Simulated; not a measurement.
All-electron atom: Th LXXVIII in [Ne] 3s2 3p1.

Method: scalar-relativistic Kohn-Sham, SCAN, spin-polarised, spherical densities, finite nucleus; open shells are filled with parallel spins first (spin-orbit coupling, left out, can overturn this in heavy ions); meta-GGA in the generalised Kohn-Sham scheme; Fermi nuclear charge, rms radius 5.7848 fm; computed with a radial shooting solver on a logarithmic mesh with Libxc functionals.

Energy parts (hartree):
total: -18417.5435
kinetic: 22513.0156
electron-nucleus: -42048.8924
Hartree: 1313.2827
exchange-correlation: -194.9493

Orbitals (lengths in bohr, moments of r in powers of bohr; r(max) is where P^2 peaks; r(90%) holds 90 % of the orbital's charge):
| orbital | occ. | eigenvalue (hartree) | r(max) | <r^2> | r(90%) | <r^4> |
|---|---|---|---|---|---|---|
| 1s up | 1 | -4315.255 | 0.008449 | 0.0002782 | 0.0260 | 2.196e-07 |
| 1s down | 1 | -4315.025 | 0.008449 | 0.0002782 | 0.0260 | 2.196e-07 |
| 2s up | 1 | -1009.906 | 0.04964 | 0.004070 | 0.0912 | 0.00002872 |
| 2s down | 1 | -1009.741 | 0.04965 | 0.004068 | 0.0911 | 0.00002869 |
| 2p up | 3 | -888.8950 | 0.04206 | 0.003565 | 0.0881 | 0.00002503 |
| 2p down | 3 | -888.6498 | 0.04207 | 0.003564 | 0.0881 | 0.00002500 |
| 3s up | 1 | -410.5776 | 0.1347 | 0.02303 | 0.207 | 0.0007786 |
| 3s down | 1 | -409.5731 | 0.1348 | 0.02305 | 0.207 | 0.0007800 |
| 3p up | 1 | -375.3808 | 0.1349 | 0.02348 | 0.211 | 0.0008349 |

The highest occupied level is 3p up at -10214.6 eV. The electron density at the nucleus is 5.718e+06 e/bohr^3 (large components only).

Empty levels of this run are not shown, since the potential may be unsettled where no density lies.

Cost: the run behind this needed 0.19 s of wall time on one thread (processor not recorded).
